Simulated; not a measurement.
Reactions of `S[CH2][Al]1[CH]=[CH]1`.

Calculated with an electronic-structure code (gas phase, PBE0-D4/def2-TZVP geometries, no zero-point term in ΔE). CCSD(T)/CBS adds triple-zeta CCSD(T) − MP2 to the extrapolated MP2 energy (def2 sets, frozen cores). This one scheme is used for every species, atoms too. For atomizations the MP2-based limit and the directly extrapolated one differ by several kJ/mol either way, and by 10 to 25 for some Ge, Se and Sn compounds, so smaller differences from it don't rank the levels. No spin–orbit coupling; open shells (•) take unrestricted orbitals. Spin–orbit coupling would lower the free atoms: a little for Al, C, S. Bonds to Ge are less sure, by a few kJ/mol each and by 10 to 20 or more in all where they break to atoms, as the def2 sets lack core-valence functions. Scalar relativity is left out up to krypton. Each species was taken in one conformer, which may not be the lowest. Close contacts that the SMILES don't draw, and that count in the energies: Al···S 2.69 Å in `S[CH2][Al]1[CH]=[CH]1`; Al···Cl 2.78 Å in `Cl[CH2][Al]1[CH]=[CH]1`.

```tsv
reaction	CCSD(T)/CBS(def2) (kcal/mol)
`S[CH2][Al]1[CH]=[CH]1` + CH₄ → `[CH3][Al]1[CH]=[CH]1` + CH₃SH	0.1
`S[CH2][Al]1[CH]=[CH]1` + H₂ → `[CH3][Al]1[CH]=[CH]1` + H₂S	-19.4
`S[CH2][Al]1[CH]=[CH]1` + GeH₄ → `[GeH3][Al]1[CH]=[CH]1` + CH₃SH	-9.9
`S[CH2][Al]1[CH]=[CH]1` + HCl → `Cl[CH2][Al]1[CH]=[CH]1` + H₂S	?
`S[CH2][Al]1[CH]=[CH]1` + H–F → `[F][Al]1[CH]=[CH]1` + CH₃SH	-39.6
`S[CH2][Al]1[CH]=[CH]1` + HCl → `[Cl][Al]1[CH]=[CH]1` + CH₃SH	-36.5
`S[CH2][Al]1[CH]=[CH]1` + `CCl` → `Cl[CH2][Al]1[CH]=[CH]1` + CH₃SH	?
`S[CH2][Al]1[CH]=[CH]1` → Al• + 3 C• + 5 H• + S•	869.2
```

Problem. Fill in the missing values. (Best estimate.)

Solution. Computed: `S[CH2][Al]1[CH]=[CH]1` + HCl → `Cl[CH2][Al]1[CH]=[CH]1` + H₂S: +4.8 kcal/mol; `S[CH2][Al]1[CH]=[CH]1` + `CCl` → `Cl[CH2][Al]1[CH]=[CH]1` + CH₃SH: +1.9 kcal/mol.

Largest T1 diagnostic: 0.018, for Al•.

Wall times of runs on species here (2 to 10 atoms): PBE0-D4/def2-TZVP relaxation (14 runs), 0.15 to 42 s each; PBE0-D4/def2-TZVP vibrational analysis (14 runs), 0.15 s to 3.7 min each. They ran on 2 to 4 threads of various Arm Neoverse and Intel Xeon processors (where recorded). Some hosts were shared with other jobs. The program was a development build.
